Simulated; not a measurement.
BeMe(vinyl) (C₃H₆Be), relaxed as a singlet with RKS PBE0-D4/def2-TZVP, starting from the GFN2-xTB geometry. Force threshold 0.02 eV/Å.

Start:

Cartesian coordinates in Å:
```
Be -0.412 -0.194 0.178
C -1.039 -1.587 0.983
H -0.533 -1.832 1.917
H -0.990 -2.506 0.397
H -2.091 -1.497 1.259
C 0.159 1.204 -0.614
C 1.427 1.400 -0.977
H -0.489 2.043 -0.873
H 2.200 0.670 -0.792
H 1.768 2.299 -1.479
```

```tsv
step	energy (eV)	largest force component (eV/Å)	SCF passes
1	-3605.9192	0.406	15
2	-3605.9661	0.095	20
3	-3605.9675	0.152	20
4	-3605.9698	0.068	20
5	-3605.9703	0.027	21
6	-3605.9703	0.061	20
7	-3605.9706	0.019	21
```

Force components are those of the run's own axes.

End:

```xyz
10

Be   -0.451   -0.179    0.181
C    -1.013   -1.555    0.962
H    -0.459   -1.760    1.884
H    -0.930   -2.448    0.334
H    -2.068   -1.460    1.241
C     0.121    1.191   -0.598
C     1.402    1.350   -0.946
H    -0.534    2.025   -0.858
H     2.159    0.595   -0.745
H     1.772    2.240   -1.453
```

By distances, no bond broke or formed. The bond that changes most is Be1–C2, from 1.73 to 1.68 Å (atoms count from 1).

No frequencies were taken in this run, so the end may be a saddle point.

Hardware: 4 threads of Intel Xeon on a shared host. Wall time 29 s.
